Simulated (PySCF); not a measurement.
C2H10BN, charge +1, doublet, at a GFN2-xTB geometry (a state made from the parent by changing its charge; the spin is typed, not shown lowest); DF-BLYP/6-31G* in PySCF.

PySCF was given this input:
```python
from pyscf import gto, scf, dft

mol = gto.M(
    atom='''
B     1.273294    0.222891    0.815644
H     1.853108   -0.718091    1.212891
H     1.958738    0.845404    0.038841
H     1.217682    1.243844    1.457145
C    -0.025460   -1.086729   -0.870676
N    -0.140781   -0.157949    0.274805
C    -0.999203    0.988036   -0.080921
H    -1.012485   -1.406646   -1.204334
H     0.475390   -0.589709   -1.699311
H     0.550942   -1.965844   -0.591519
H    -0.619075   -0.673301    1.019560
H    -1.974575    0.646642   -0.426646
H    -0.534863    1.564735   -0.878750
H    -1.147885    1.636318    0.779849
''',
    basis='6-31g*',
    charge=1,
    spin=1,
    verbose=4,
)

mf = dft.UKS(mol)
mf.xc = 'blyp'
mf = mf.density_fit(auxbasis='def2-universal-jkfit')
mf.kernel()
mf.analyze()
```

Problem. Predict the main parts of the log of this PySCF run.

Solution. 
```
PySCF version 2.14.0

[INPUT] verbose = 4
[INPUT] num. atoms = 14
[INPUT] num. electrons = 33
[INPUT] charge = 1
[INPUT] spin (= nelec alpha-beta = 2S) = 1
[INPUT] symmetry False subgroup None
[INPUT] Mole.unit = angstrom
[INPUT] Symbol           X                Y                Z      unit          X                Y                Z       unit  Magmom
[INPUT]  1 B      1.273294000000   0.222891000000   0.815644000000 AA    2.406176936052   0.421202945630   1.541343775145 Bohr   0.0
[INPUT]  2 H      1.853108000000  -0.718091000000   1.212891000000 AA    3.501866599241  -1.356995322515   2.292031808950 Bohr   0.0
[INPUT]  3 H      1.958738000000   0.845404000000   0.038841000000 AA    3.701478369778   1.597582024612   0.073398852404 Bohr   0.0
[INPUT]  4 H      1.217682000000   1.243844000000   1.457145000000 AA    2.301085486813   2.350524501684   2.753604973779 Bohr   0.0
[INPUT]  5 C     -0.025460000000  -1.086729000000  -0.870676000000 AA   -0.048112427131  -2.053620181622  -1.645339183232 Bohr   0.0
[INPUT]  6 N     -0.140781000000  -0.157949000000   0.274805000000 AA   -0.266037533542  -0.298480351649   0.519306187661 Bohr   0.0
[INPUT]  7 C     -0.999203000000   0.988036000000  -0.080921000000 AA   -1.888220012844   1.867117441211  -0.152918527726 Bohr   0.0
[INPUT]  8 H     -1.012485000000  -1.406646000000  -1.204334000000 AA   -1.913319355230  -2.658175694215  -2.275861422502 Bohr   0.0
[INPUT]  9 H      0.475390000000  -0.589709000000  -1.699311000000 AA    0.898356902357  -1.114388503191  -3.211232390461 Bohr   0.0
[INPUT] 10 H      0.550942000000  -1.965844000000  -0.591519000000 AA    1.041129490520  -3.714906763619  -1.117808907477 Bohr   0.0
[INPUT] 11 H     -0.619075000000  -0.673301000000   1.019560000000 AA   -1.169882200565  -1.272354489396   1.926689167562 Bohr   0.0
[INPUT] 12 H     -1.974575000000   0.646642000000  -0.426646000000 AA   -3.731405962413   1.221976280641  -0.806244092141 Bohr   0.0
[INPUT] 13 H     -0.534863000000   1.564735000000  -0.878750000000 AA   -1.010744584163   2.956920607521  -1.660596831962 Bohr   0.0
[INPUT] 14 H     -1.147885000000   1.636318000000   0.779849000000 AA   -2.169188272496   3.092192872696   1.473701028516 Bohr   0.0

nuclear repulsion = 136.832897285787
number of shells = 44
number of NR pGTOs = 148
number of NR cGTOs = 76
basis = 6-31g*
ecp = {}

******** <class 'pyscf.df.df_jk.DFUKS'> ********
method = DFUKS
initial guess = minao
damping factor = 0
level_shift factor = 0
DIIS = <class 'pyscf.scf.diis.CDIIS'>
diis_start_cycle = 1
diis_space = 8
diis_damp = 0
SCF conv_tol = 1e-09
SCF conv_tol_grad = None
SCF max_cycles = 50
direct_scf = False
number electrons alpha = 17  beta = 16
XC library pyscf.dft.libxc version 7.1.2
    S. Lehtola, C. Steigemann, M. J. T. Oliveira, and M. A. L. Marques,  SoftwareX 7, 1–5 (2018)
XC functionals = blyp
    A. D. Becke,  Phys. Rev. A 38, 3098 (1988)
    C. Lee, W. Yang, and R. G. Parr,  Phys. Rev. B 37, 785 (1988)
    B. Miehlich, A. Savin, H. Stoll, and H. Preuss,  Chem. Phys. Lett. 157, 200 (1989)
radial grids:
    Treutler-Ahlrichs [JCP 102, 346 (1995); DOI:10.1063/1.469408] (M4) radial grids

becke partition: Becke, JCP 88, 2547 (1988); DOI:10.1063/1.454033
pruning grids: <function nwchem_prune>
grids dens level: 3
symmetrized grids: False
atomic radii adjust function: <function treutler_atomic_radii_adjust>
small_rho_cutoff = 0
Set gradient conv threshold to 3.16228e-05
tot grids = 154264
init E= -161.689585670707

cycle= 1 E= -161.34132718867  delta_E= 0.348  |g|= 0.249  |ddm|=  2.1
cycle= 2 E= -161.32998583785  delta_E= 0.0113  |g|=  0.3  |ddm|= 0.516
cycle= 3 E= -161.375964688172  delta_E= -0.046  |g|= 0.0571  |ddm|= 0.279
cycle= 4 E= -161.377295239245  delta_E= -0.00133  |g|= 0.0169  |ddm|= 0.0494
cycle= 5 E= -161.377421512064  delta_E= -0.000126  |g|= 0.00665  |ddm|= 0.0209
cycle= 6 E= -161.377442164714  delta_E= -2.07e-05  |g|= 0.00212  |ddm|= 0.00718
cycle= 7 E= -161.377444832803  delta_E= -2.67e-06  |g|= 0.000459  |ddm|= 0.00246
cycle= 8 E= -161.377444951465  delta_E= -1.19e-07  |g|= 0.000291  |ddm|= 0.000852
cycle= 9 E= -161.37744499867  delta_E= -4.72e-08  |g|= 6e-05  |ddm|= 0.000304
cycle= 10 E= -161.377445000959  delta_E= -2.29e-09  |g|= 1.78e-05  |ddm|= 8.72e-05
cycle= 11 E= -161.377445001253  delta_E= -2.95e-10  |g|= 6.95e-06  |ddm|= 3.69e-05
Extra cycle  E= -161.377445001261  delta_E= -7.28e-12  |g|= 7.11e-06  |ddm|= 1.59e-05
converged SCF energy = -161.377445001261  <S^2> = 0.75237064  2S+1 = 2.0023692
**** SCF Summaries ****
Total Energy =                        -161.377445001260526
Nuclear Repulsion Energy =             136.832897285787226
One-electron Energy =                 -478.868347867904333
Two-electron Energy =                  180.658005580856610
Two-electron Coulomb Energy =          205.882785769391347
DFT Exchange-Correlation Energy =      -25.224780188534730
**** MO energy ****
                             alpha | beta                alpha | beta
MO #1   energy= -14.3160307680959  | -14.3158499563055  occ= 1 | 1
MO #2   energy= -10.147776069836   | -10.1474005401117  occ= 1 | 1
MO #3   energy= -10.1433576593064  | -10.1433321161847  occ= 1 | 1
MO #4   energy= -6.74959695986753  | -6.74564913872102  occ= 1 | 1
MO #5   energy= -1.09927038845006  | -1.09807275736542  occ= 1 | 1
MO #6   energy= -0.85506798542832  | -0.854346318333977 occ= 1 | 1
MO #7   energy= -0.809354923265793 | -0.807630197746954 occ= 1 | 1
MO #8   energy= -0.746817087333246 | -0.728596546137985 occ= 1 | 1
MO #9   energy= -0.679734514341151 | -0.673442656141287 occ= 1 | 1
MO #10  energy= -0.635620764556265 | -0.629896106997696 occ= 1 | 1
MO #11  energy= -0.625585371722655 | -0.611189026115697 occ= 1 | 1
MO #12  energy= -0.556033943832155 | -0.554720400544937 occ= 1 | 1
MO #13  energy= -0.550876783785061 | -0.548715075114109 occ= 1 | 1
MO #14  energy= -0.533526866460516 | -0.53268981991989  occ= 1 | 1
MO #15  energy= -0.529780860196954 | -0.523780609566846 occ= 1 | 1
MO #16  energy= -0.514648337356139 | -0.499818048956164 occ= 1 | 1
MO #17  energy= -0.502870094606243 | -0.449628084752728 occ= 1 | 0
MO #18  energy= -0.166442714401322 | -0.164820367560731 occ= 0 | 0
MO #19  energy= -0.112552120546892 | -0.102473554644601 occ= 0 | 0
MO #20  energy= -0.103439015370429 | -0.0912194142002747 occ= 0 | 0
MO #21  energy= -0.0797404932778911 | -0.0771357896253271 occ= 0 | 0
MO #22  energy= -0.0770482621195501 | -0.0745275943829817 occ= 0 | 0
MO #23  energy= -0.0689679598532935 | -0.0599953609022625 occ= 0 | 0
MO #24  energy= -0.0579317279499252 | -0.0540913612602103 occ= 0 | 0
MO #25  energy= -0.0473236260165599 | -0.0460201342017861 occ= 0 | 0

To work with the spin densities directly, `use mulliken_meta_spin()` only printing them here.

 ** Mulliken spin pop alpha/beta on meta-lowdin orthogonal AOs **
 ** Mulliken Spin Density (per AO)  **
spin_pop of  0 B 1s       -0.00001
spin_pop of  0 B 2s        0.00068
spin_pop of  0 B 3s        0.00053
spin_pop of  0 B 2px       0.03259
spin_pop of  0 B 2py      -0.01832
spin_pop of  0 B 2pz       0.40763
spin_pop of  0 B 3px       0.00087
spin_pop of  0 B 3py       0.00117
spin_pop of  0 B 3pz       0.00481
spin_pop of  0 B 3dxy      0.00035
spin_pop of  0 B 3dyz      0.00133
spin_pop of  0 B 3dz^2    -0.00008
spin_pop of  0 B 3dxz      0.00030
spin_pop of  0 B 3dx2-y2    0.00017
spin_pop of  1 H 1s        0.00442
spin_pop of  1 H 2s        0.00039
spin_pop of  2 H 1s        0.27821
spin_pop of  2 H 2s        0.00242
spin_pop of  3 H 1s        0.23807
spin_pop of  3 H 2s        0.00176
spin_pop of  4 C 1s       -0.00000
spin_pop of  4 C 2s        0.00182
spin_pop of  4 C 3s        0.00005
spin_pop of  4 C 2px       0.00481
spin_pop of  4 C 2py       0.00744
spin_pop of  4 C 2pz       0.00501
spin_pop of  4 C 3px       0.00009
spin_pop of  4 C 3py       0.00004
spin_pop of  4 C 3pz       0.00004
spin_pop of  4 C 3dxy      0.00003
spin_pop of  4 C 3dyz      0.00002
spin_pop of  4 C 3dz^2     0.00001
spin_pop of  4 C 3dxz      0.00002
spin_pop of  4 C 3dx2-y2    0.00003
spin_pop of  5 N 1s       -0.00000
spin_pop of  5 N 2s       -0.00093
spin_pop of  5 N 3s        0.00002
spin_pop of  5 N 2px      -0.00383
spin_pop of  5 N 2py      -0.00017
spin_pop of  5 N 2pz       0.01116
spin_pop of  5 N 3px       0.00004
spin_pop of  5 N 3py       0.00001
spin_pop of  5 N 3pz       0.00006
spin_pop of  5 N 3dxy      0.00001
spin_pop of  5 N 3dyz      0.00005
spin_pop of  5 N 3dz^2     0.00002
spin_pop of  5 N 3dxz      0.00004
spin_pop of  5 N 3dx2-y2    0.00002
spin_pop of  6 C 1s       -0.00000
spin_pop of  6 C 2s       -0.00004
spin_pop of  6 C 3s        0.00001
spin_pop of  6 C 2px       0.00032
spin_pop of  6 C 2py       0.00055
spin_pop of  6 C 2pz       0.00109
spin_pop of  6 C 3px       0.00006
spin_pop of  6 C 3py       0.00000
spin_pop of  6 C 3pz       0.00001
spin_pop of  6 C 3dxy     -0.00000
spin_pop of  6 C 3dyz      0.00000
spin_pop of  6 C 3dz^2    -0.00000
spin_pop of  6 C 3dxz     -0.00000
spin_pop of  6 C 3dx2-y2   -0.00000
spin_pop of  7 H 1s        0.01024
spin_pop of  7 H 2s        0.00008
spin_pop of  8 H 1s       -0.00085
spin_pop of  8 H 2s        0.00006
spin_pop of  9 H 1s        0.00026
spin_pop of  9 H 2s        0.00002
spin_pop of  10 H 1s        0.00577
spin_pop of  10 H 2s        0.00009
spin_pop of  11 H 1s       -0.00038
spin_pop of  11 H 2s       -0.00000
spin_pop of  12 H 1s       -0.00021
spin_pop of  12 H 2s        0.00003
spin_pop of  13 H 1s       -0.00038
spin_pop of  13 H 2s        0.00005
 ** Mulliken Spin Density (per atom)  **
spin density of  0 B =      0.43201
spin density of  1 H =      0.00481
spin density of  2 H =      0.28063
spin density of  3 H =      0.23983
spin density of  4 C =      0.01942
spin density of  5 N =      0.00651
spin density of  6 C =      0.00200
spin density of  7 H =      0.01032
spin density of  8 H =     -0.00078
spin density of  9 H =      0.00029
spin density of  10 H =      0.00585
spin density of  11 H =     -0.00038
spin density of  12 H =     -0.00018
spin density of  13 H =     -0.00033
 ** Mulliken pop alpha/beta on meta-lowdin orthogonal AOs **
 ** Mulliken pop       alpha | beta **
In total            17.00000 | 16.00000
 ** Mulliken atomic charges   ( Nelec_alpha | Nelec_beta ) **
charge of  0B =     -0.16751  (     2.79976      2.36775 )
charge of  1H =      0.07035  (     0.46723      0.46242 )
charge of  2H =      0.21134  (     0.53465      0.25401 )
charge of  3H =      0.18948  (     0.52518      0.28534 )
charge of  4C =     -0.21602  (     3.11772      3.09830 )
charge of  5N =     -0.00856  (     3.50754      3.50102 )
charge of  6C =     -0.22561  (     3.11380      3.11181 )
charge of  7H =      0.15081  (     0.42975      0.41943 )
charge of  8H =      0.14277  (     0.42822      0.42901 )
charge of  9H =      0.15185  (     0.42422      0.42393 )
charge of  10H =      0.27418  (     0.36584      0.35998 )
charge of  11H =      0.14336  (     0.42813      0.42851 )
charge of  12H =      0.14085  (     0.42949      0.42967 )
charge of  13H =      0.14271  (     0.42848      0.42881 )

WARN: System has nonzero charge 1; the dipole moment is origin-dependent.
Location of origin: [0. 0. 0.]

Dipole moment(X, Y, Z, Debye):  0.00794,  0.34431,  0.64843
```
